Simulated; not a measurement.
Pb1.25+, 80.75 electrons, occupied as [Hg] 6p(up 0.5, down 0.25) (fractional occupations, a model configuration). Calculated with a radial shooting solver on a logarithmic mesh with Libxc functionals: scalar-relativistic Kohn-Sham, PBEsol, spin-polarised, spherical densities, finite nucleus; Fermi nuclear charge, rms radius 5.5012 fm.

Unscreened Slater integrals over Kohn-Sham orbitals (hartree). They are taken over the spin-up orbitals.

integral      value
F0(6p,6p)   0.30852
F2(6p,6p)   0.16688
F0(6p,6s)   0.34504
G1(6p,6s)   0.20900
F0(6p,5d)   0.38209
F2(6p,5d)   0.11694
G1(6p,5d)  0.047379
G3(6p,5d)  0.039178
F0(6s,6s)   0.40493
F0(6s,5d)   0.48003
G2(6s,5d)   0.10319
F0(5d,5d)   0.69558
F2(5d,5d)   0.36184
F4(5d,5d)   0.24088

Derived for the open shells (J is the average intra-shell exchange parameter used in DFT+U). 6p: J = F2/5 = 0.03338 hartree.

The calculation behind this took 0.42 s of wall time on one thread (processor not recorded).
